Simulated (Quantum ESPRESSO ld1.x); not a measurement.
The run below uses ld1.x (Quantum ESPRESSO 7.5).

```
 &input
    atom='Bk',
    iswitch=1,
    rel=1,
    dft='HCTH',
    config='[Ne] 3s2 3p1 4s0 3d0 4p0 4f0',
    verbosity='high',
    prefix='ld1',
    max_out_wfc=37,
    file_charge='ld1.rho',
 /
```

Command: `OMP_NUM_THREADS=1 ld1.x < ld1.in > ld1.out`

Standard output:

```
     Program LD1 v.7.5 starts

     --------------------------- All-electron run ----------------------------

     scalar relativistic calculation

     atomic number is 97.00
     dft =HCTH   lsd =0 sic =0 latt =0  beta=0.20 tr2=1.0E-14
     Exchange-correlation= HCTH
                           (   0   0   5   5   0   0   0)
     mesh =2149 r(mesh) = 100.41273 a.u. xmin = -8.00 dx = 0.00800
     1 Ry =  13.60569312 eV, c = 137.03599908

     n l     nl                  e(Ry)          e(Ha)          e(eV)
     1 0     1S 1( 2.00)  -10355.103020240   -5177.551510120-140888.3539504
     2 0     2S 1( 2.00)   -2457.854316945   -1228.927158472 -33440.8115774
     2 1     2P 1( 6.00)   -2112.894494516   -1056.447247258 -28747.3940936
     3 0     3S 1( 2.00)    -995.161546179    -497.580773089 -13539.8626051
     3 1     3P 1( 1.00)    -896.011137629    -448.005568815 -12190.8525734
     4 0     4S 1( 0.00)    -529.586741291    -264.793370646  -7205.3946840
     3 2     3D 1( 0.00)    -835.438543759    -417.719271880 -11366.7204495
     4 1     4P 1( 0.00)    -489.549751749    -244.774875874  -6660.6636907
     4 3     4F 1( 0.00)    -453.305485823    -226.652742911  -6167.5353311

     final scf error:  4.9E-15 reached in  30 iterations

     Etot =  -43964.903912 Ry,  -21982.451956 Ha, -598172.990808 eV

     Ekin =   56534.832042 Ry,   28267.416021 Ha,  769195.575520 eV
     Encl = -102979.301959 Ry,  -51489.650979 Ha,-1401104.780468 eV
     Eh   =    2912.773017 Ry,    1456.386508 Ha,   39630.295802 eV
     Exc  =    -433.207012 Ry,    -216.603506 Ha,   -5894.081663 eV

     normalization and overlap integrals

     s(1S/1S) =  1.000000  <r> =   0.0126  <r2> =    0.0002  r(max) =   0.0073
     s(1S/2S) = -0.062688
     s(1S/3S) = -0.029042
     s(1S/4S) = -0.017566
     s(2S/2S) =  1.000000  <r> =   0.0522  <r2> =    0.0032  r(max) =   0.0442
     s(2S/3S) = -0.019522
     s(2S/4S) = -0.011042
     s(2P/2P) =  1.000000  <r> =   0.0492  <r2> =    0.0030  r(max) =   0.0383
     s(2P/3P) = -0.014603
     s(2P/4P) = -0.008020
     s(3S/3S) =  1.000000  <r> =   0.1274  <r2> =    0.0186  r(max) =   0.1212
     s(3S/4S) = -0.008899
     s(3P/3P) =  1.000000  <r> =   0.1298  <r2> =    0.0195  r(max) =   0.1231
     s(3P/4P) = -0.007580
     s(4S/4S) =  1.000000  <r> =   0.2386  <r2> =    0.0642  r(max) =   0.2411
     s(3D/3D) =  1.000000  <r> =   0.1158  <r2> =    0.0154  r(max) =   0.0984
     s(4P/4P) =  1.000000  <r> =   0.2463  <r2> =    0.0690  r(max) =   0.2509
     s(4F/4F) =  1.000000  <r> =   0.2068  <r2> =    0.0476  r(max) =   0.1837

     ------------------------ End of All-electron run ------------------------
```

Run on one thread of a shared host, so times are rough (Intel(R) Xeon(R) Processor @ 2.60GHz): 0.64 s of CPU time, 0.66 s wall, 30 iterations on 2149 mesh points.
